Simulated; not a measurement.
Values are calculated unless marked as measured or tabulated.
Species: Es II. Configuration: [Rn] 5f11 7p1 (not the ground configuration).

Level of theory: Dirac Kohn-Sham, BLYP, spin-unpolarised, spherical densities, point nucleus; open shells fill j = l - 1/2 first (a radial shooting solver on a logarithmic mesh with Libxc functionals).

Energy parts (hartree):
total: -34008.2171
kinetic: 43773.1846
electron-nucleus: -89746.1915
Hartree: 12516.7041
exchange-correlation: -551.9143

Orbitals (lengths in bohr, moments of r in powers of bohr; <r^-3> diverges for s and p1/2):
orbital	occ.	eigenvalue (hartree)	<r^-3>	<1/r>
1s1/2	2	-5107.796	-	142.0
2s1/2	2	-981.6703	-	36.48
2p1/2	2	-948.2362	-	36.29
2p3/2	4	-743.9463	46290	24.82
3s1/2	2	-253.5882	-	13.12
3p1/2	2	-238.4952	-	12.99
3p3/2	4	-190.5135	11860	9.940
3d3/2	4	-167.5364	2127	9.845
3d5/2	6	-158.2636	1562	9.284
4s1/2	2	-67.43260	-	5.621
4p1/2	2	-60.50933	-	5.498
4p3/2	4	-47.54339	3259	4.455
4d3/2	4	-36.82146	557.5	4.282
4d5/2	6	-34.51163	397.3	4.084
4f5/2	6	-20.38171	102.5	3.843
4f7/2	8	-19.74437	94.93	3.769
5s1/2	2	-15.61214	-	2.545
5p1/2	2	-12.78522	-	2.428
5p3/2	4	-9.45545	831.7	2.029
5d3/2	4	-5.37332	121.4	1.809
5d5/2	6	-4.88104	84.80	1.729
5f5/2	6	-0.47380	11.16	1.190
5f7/2	5	-0.40840	9.896	1.149
6s1/2	2	-2.40610	-	1.054
6p1/2	2	-1.57623	-	0.9301
6p3/2	4	-1.06974	116.0	0.7533
7p1/2	1	-0.24219	-	0.2863
7p3/2	0	-0.19905	10.65	0.2448

The highest occupied level is 7p1/2 at -6.590 eV. Summed over all electrons, <r^2> = 75.32 bohr^2, which gives a Langevin (diamagnetic) susceptibility term of -59.7 x 10^-6 cm^3/mol.

The run behind this took 0.26 s of wall time on one thread (processor not recorded).
